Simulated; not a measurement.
GaH10NOSi2Sn, SMILES `[NH2][Sn@@H]([GaH2])[Si@H](O)[SiH3]`. The species carries charge 0 and has multiplicity 1. Sn takes the def2 core potential.

Z-matrix (Å, degrees):
```
Sn
Ga 1 2.618
Si 1 2.581 2 115.8
N 1 2.052 2 107.0 3 113.7
H 1 1.733 2 110.9 3 -125.0
H 2 1.573 1 120.4 3 59.2
H 2 1.573 1 120.6 3 -120.0
O 3 1.661 1 113.0 2 -163.5
Si 3 2.337 1 107.2 2 77.9
H 3 1.496 1 108.1 2 -40.7
H 4 1.012 1 113.0 2 52.7
H 4 1.013 1 112.8 2 174.4
H 8 0.959 3 117.1 1 60.1
H 9 1.485 3 110.7 1 64.5
H 9 1.489 3 112.0 1 -173.4
H 9 1.490 3 107.2 1 -54.4
```

Question: What are the harmonic wavenumbers in cm⁻¹ at PBE0-D4/def2-TZVP (finite differences of forces, unscaled)? (Best estimate.)

Answer: The calculation gave: 11, 36, 53, 75, 97, 113, 115, 149, 161, 179, 209, 227, 291, 375, 413, 461, 487, 513, 522, 559, 583, 640, 689, 744, 788, 825, 846, 863, 913, 927, 939, 1567, 1818, 1943, 1956, 2158, 2208, 2217, 2240, 3530, 3626, 3910.

Wall-clock times of runs on this molecule (16 atoms): PBE0-D4/def2-TZVP vibrational analysis, 1.9 min; PBE0-D4/def2-TZVP relaxation, 4.5 min. They ran on one NVIDIA H100 GPU, with 2 threads of AMD EPYC 7R13. The hosts and some GPUs were shared, and the program was a development build.
